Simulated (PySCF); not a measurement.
Isomers of C8H14F2.

All values: PBE0/pcSseg-1 (PySCF) at GFN2-xTB geometries, gas phase, one conformer each.

**Question.** Rank by HOMO–LUMO gap, highest first.
A. `[CH3:1]/[C:2]([F:3])=[C:4](/[CH2:5][F:6])[C:7]([CH3:8])([CH3:9])[CH3:10]` with C2–C4–C5–F6 118°
B. `[CH3:1]/[CH:2]=[CH:3]\[C:4]([CH3:5])([CH3:6])[CH2:7][CH:8]([F:9])[F:10]` with C2–C3–C4–C5 -68°, C3–C4–C7–C8 50°, C4–C7–C8–F9 82°
C. `[CH3:1][C:2]([CH3:3])([CH3:4])[C:5]1([CH:6]([F:7])[F:8])[CH2:9][CH2:10]1` with C2–C5–C6–F7 45°
D. `[F:1][CH2:2][C@@H:3]1[CH2:4][CH2:5][CH2:6][CH2:7][C@H:8]([F:9])[CH2:10]1` with F1–C2–C3–C4 60°, C2–C3–C4–C5 165°, C3–C4–C5–C6 90°, C4–C5–C6–C7 -40°, C5–C6–C7–C8 -39°
E. `[CH2:1]=[C:2]([CH2:3][CH3:4])[C:5]([CH3:6])([CH3:7])[CH:8]([F:9])[F:10]` with C1–C2–C3–C4 -12°, C1–C2–C5–C6 -13°, C2–C5–C8–F9 172°
F. `[F:1][C@H:2]1[CH2:3][CH2:4][CH2:5][C@@H:6]([F:7])[CH2:8][CH2:9][CH2:10]1` with F1–C2–C3–C4 -173°, C2–C3–C4–C5 44°, C3–C4–C5–C6 -100°, C4–C5–C6–F7 -59°

**Answer.** D (9.96 eV), C (9.75 eV), F (9.59 eV), E (7.74 eV), B (7.55 eV), A (7.21 eV).

**Question.** Rank by the lowest IAO charge on any atom, lowest value first.
A. `[F:1][C@H:2]1[CH2:3][CH2:4][CH2:5][C@@H:6]([F:7])[CH2:8][CH2:9][CH2:10]1` with F1–C2–C3–C4 -173°, C2–C3–C4–C5 44°, C3–C4–C5–C6 -100°, C4–C5–C6–F7 -59°
B. `[F:1][CH:2]([F:3])[CH:4]1[CH2:5][CH2:6][CH2:7][CH2:8][CH2:9][CH2:10]1` with F1–C2–C4–C5 -57°, C2–C4–C5–C6 -162°, C4–C5–C6–C7 -40°, C5–C6–C7–C8 89°, C6–C7–C8–C9 -72°
C. `[CH3:1]/[CH:2]=[CH:3]\[C:4]([CH3:5])([CH3:6])[CH2:7][CH:8]([F:9])[F:10]` with C2–C3–C4–C5 -68°, C3–C4–C7–C8 50°, C4–C7–C8–F9 82°
D. `[CH3:1]/[C:2]([F:3])=[C:4](/[CH2:5][F:6])[C:7]([CH3:8])([CH3:9])[CH3:10]` with C2–C4–C5–F6 118°

**Answer.** D (-0.444 e), C (-0.427 e), A (-0.343 e), B (-0.311 e).

All values together:

```csv
SMILES,μ (D),HOMO (eV),LUMO (eV),lowest IAO charge (e),highest IAO charge (e),lowest Hirshfeld charge (e),highest Hirshfeld charge (e)
C/C(F)=C(/CF)C(C)(C)C,2.43,-7.04,0.17,-0.444 (C),+0.284 (C),-0.122 (C),+0.097 (C)
F[C@H]1CCC[C@H](F)CCC1,1.84,-8.52,1.03,-0.342 (F),+0.192 (C),-0.122 (F),+0.068 (C)
C[C@@H]1CC[C@H](C(C)(F)F)C1,2.34,-8.84,1.14,-0.451 (C),+0.573 (C),-0.135 (C),+0.189 (C)
C/C(F)=C(\CF)C(C)(C)C,1.48,-7.01,0.16,-0.456 (C),+0.292 (C),-0.129 (C),+0.098 (C)
FC[C@@H]1CCCC[C@@H](F)C1,1.66,-8.58,1.33,-0.345 (F),+0.185 (C),-0.126 (F),+0.067 (C)
CC(C)(C)C1(C(F)F)CC1,2.13,-8.31,1.43,-0.420 (C),+0.440 (C),-0.130 (C),+0.153 (C)
FC[C@@H]1CCCC[C@H](F)C1,2.64,-8.74,1.22,-0.341 (F),+0.186 (C),-0.124 (F),+0.068 (C)
FC1(F)CCCCCCC1,2.66,-8.64,1.27,-0.323 (F),+0.570 (C),-0.113 (F),+0.188 (C)
FC(F)C1CCCCCC1,2.30,-8.68,1.32,-0.311 (F),+0.449 (C),-0.105 (F),+0.149 (C)
C/C=C\C(C)(C)CC(F)F,2.48,-7.31,0.23,-0.427 (C),+0.448 (C),-0.123 (C),+0.146 (C)
F[C@H]1CCC[C@@H](F)CCC1,1.22,-8.47,1.12,-0.343 (F),+0.188 (C),-0.124 (F),+0.069 (C)
C=C(CC)C(C)(C)C(F)F,1.69,-7.43,0.31,-0.420 (C),+0.440 (C),-0.126 (C),+0.152 (C)
```

Conformers: `[CH3:1]/[C:2]([F:3])=[C:4](/[CH2:5][F:6])[C:7]([CH3:8])([CH3:9])[CH3:10]` with C2–C4–C5–F6 118°; `[F:1][C@H:2]1[CH2:3][CH2:4][CH2:5][C@H:6]([F:7])[CH2:8][CH2:9][CH2:10]1` with F1–C2–C3–C4 -174°, C2–C3–C4–C5 43°, C3–C4–C5–C6 -102°, C4–C5–C6–F7 -170°; `[CH3:1][C@@H:2]1[CH2:3][CH2:4][C@H:5]([C:6]([CH3:7])([F:8])[F:9])[CH2:10]1` with C4–C5–C6–C7 180°, C1–C2–C3–C4 -162°, C2–C3–C4–C5 24°, C3–C4–C5–C6 124°, C4–C5–C10–C2 -26°; `[CH3:1]/[C:2]([F:3])=[C:4](\[CH2:5][F:6])[C:7]([CH3:8])([CH3:9])[CH3:10]` with C2–C4–C5–F6 -70°; `[F:1][CH2:2][C@@H:3]1[CH2:4][CH2:5][CH2:6][CH2:7][C@@H:8]([F:9])[CH2:10]1` with F1–C2–C3–C4 62°, C2–C3–C4–C5 166°, C3–C4–C5–C6 57°, C4–C5–C6–C7 -74°, C5–C6–C7–C8 87°; `[CH3:1][C:2]([CH3:3])([CH3:4])[C:5]1([CH:6]([F:7])[F:8])[CH2:9][CH2:10]1` with C2–C5–C6–F7 45°; `[F:1][CH2:2][C@@H:3]1[CH2:4][CH2:5][CH2:6][CH2:7][C@H:8]([F:9])[CH2:10]1` with F1–C2–C3–C4 60°, C2–C3–C4–C5 165°, C3–C4–C5–C6 90°, C4–C5–C6–C7 -40°, C5–C6–C7–C8 -39°; `[F:1][C:2]1([F:3])[CH2:4][CH2:5][CH2:6][CH2:7][CH2:8][CH2:9][CH2:10]1` with F1–C2–C4–C5 -170°, C2–C4–C5–C6 -64°, C4–C5–C6–C7 -45°, C5–C6–C7–C8 103°; `[F:1][CH:2]([F:3])[CH:4]1[CH2:5][CH2:6][CH2:7][CH2:8][CH2:9][CH2:10]1` with F1–C2–C4–C5 -57°, C2–C4–C5–C6 -162°, C4–C5–C6–C7 -40°, C5–C6–C7–C8 89°, C6–C7–C8–C9 -72°; `[CH3:1]/[CH:2]=[CH:3]\[C:4]([CH3:5])([CH3:6])[CH2:7][CH:8]([F:9])[F:10]` with C2–C3–C4–C5 -68°, C3–C4–C7–C8 50°, C4–C7–C8–F9 82°; `[F:1][C@H:2]1[CH2:3][CH2:4][CH2:5][C@@H:6]([F:7])[CH2:8][CH2:9][CH2:10]1` with F1–C2–C3–C4 -173°, C2–C3–C4–C5 44°, C3–C4–C5–C6 -100°, C4–C5–C6–F7 -59°; `[CH2:1]=[C:2]([CH2:3][CH3:4])[C:5]([CH3:6])([CH3:7])[CH:8]([F:9])[F:10]` with C1–C2–C3–C4 -12°, C1–C2–C5–C6 -13°, C2–C5–C8–F9 172°.

Timing: 12 timed runs behind this (PBE0/pcSseg-1 NMR shielding; inputs of 24 atoms) took 54 s to 1.9 min of wall time each (median 1.7 min), on one thread of Arm Neoverse N1 (where recorded). Some hosts were shared with other jobs, which can slow a run.
